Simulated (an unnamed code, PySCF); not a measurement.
C4H10N (SMILES [CH2]C(C)(C)N), doublet, at a GFN2-xTB geometry. Base run: PBE0/STO-3G run with PySCF.

Input for PySCF:
```python
from pyscf import gto, scf, dft

mol = gto.M(
    atom='''
C     0.67820005   -0.41699441    1.29444918
C     0.02857092   -0.02960167    0.02237235
C    -0.90329571   -1.12664449   -0.49435635
C     1.05588681    0.34741539   -1.04597549
N    -0.80498467    1.17133937    0.27104294
H     0.13254030   -0.98583015    2.02430752
H     1.56583299    0.09255802    1.62075569
H    -1.63236915   -1.39634447    0.26643342
H    -1.43433206   -0.77216324   -1.37336694
H    -0.33024515   -2.01216935   -0.75474050
H     0.54531946    0.71729722   -1.93074925
H     1.72006284    1.12597566   -0.67746316
H     1.65311761   -0.51991661   -1.31316773
H    -1.51135369    0.97099308    0.97128310
H    -0.22985286    1.93517531    0.61046915
''',
    basis='sto-3g',
    spin=1,
    verbose=4,
)

mf = dft.UKS(mol)
mf.xc = 'pbe0'
mf.kernel()
```

The same geometry, method and basis name were run in the unnamed code and PySCF, at each program's defaults and at the settings that a row names. The base is PySCF at its defaults. Differences at the defaults can come from grids, fitting, cores and function types together.

```json
[
 {"code and settings": "PySCF, defaults (exact integrals, its default grid, spherical functions)", "ΔE vs base (µEh)": "0.0", "basis functions": "35", "E (Eh)": "-210.26707", "SCF cycles": "10", "dipole (D)": "1.07"},
 {"code and settings": "unnamed code, defaults (factorised integrals, its default grid, spherical functions)", "ΔE vs base (µEh)": "5.2", "basis functions": "35", "E (Eh)": "-210.26707", "SCF cycles": "-", "dipole (D)": "-"},
 {"code and settings": "PySCF, density fitting with def2-universal-jkfit", "ΔE vs base (µEh)": "-1375", "basis functions": "35", "E (Eh)": "-210.26845", "SCF cycles": "10", "dipole (D)": "1.07"},
 {"code and settings": "PySCF, fine grid", "ΔE vs base (µEh)": "-3.4", "basis functions": "35", "E (Eh)": "-210.26707", "SCF cycles": "10", "dipole (D)": "1.07"},
 {"code and settings": "unnamed code, high accuracy", "ΔE vs base (µEh)": "-3.2", "basis functions": "35", "E (Eh)": "-210.26707", "SCF cycles": "-", "dipole (D)": "-"}
]
```

Open shells are given as the SCF converged; they aren't shown to be the lowest states, and a large step between rows can be another state.
